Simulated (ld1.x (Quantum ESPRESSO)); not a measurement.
# Pseudopotential generation for nickel: PAW, LDA (PZ), scalar-relativistic.

- Element: nickel
- Generator: ld1.x (Quantum ESPRESSO) 7.5
- Type: PAW
- Functional: LDA (PZ)
- Relativity: scalar-relativistic
- Frozen core: [Ne]
- Valence charge: 18
- Reference configuration: 3s2 3p6 3d8 4s2 4p0
- Partial waves: 3s (bound): rcut 1.00, rcutus 1.10 bohr; 4s (bound): rcut 1.00, rcutus 1.10 bohr; 3p (bound): rcut 1.15, rcutus 1.55 bohr; 4p (bound, empty): rcut 1.15, rcutus 1.55 bohr; 3d (bound): rcut 1.15, rcutus 1.60 bohr; 3d channel at -0.25 Ry: rcut 1.15, rcutus 1.60 bohr
- Local potential: all-electron potential smoothed inside 0.90 bohr (lloc = -2)
- Core correction: Bessel-smoothed model core inside 0.85 bohr
- Augmentation charge: GAUSS, radius 0.85 bohr

What the tests gave:

```
Largest excitation error                  : -438 meV (all-electron minus pseudo) for 3s1 3p6 3d8 4s2 4p0, out of 7 test configurations
Lowest eigenvalue of the overlap operator : -36.78 (p channel); it is negative, so in a basis up to 400 Ry S is not positive definite and the file is unfit for use
```

The ghost test of this file was not conclusive. Its overlap operator is not positive definite in a basis up to 400 Ry (lowest eigenvalue s -0.73, p -36.78), so the file is unfit for use: the generalised eigenproblem breaks down once the basis is large enough, and its test numbers describe a broken file.

Generation and tests took about 2 s on one core of a shared server CPU.
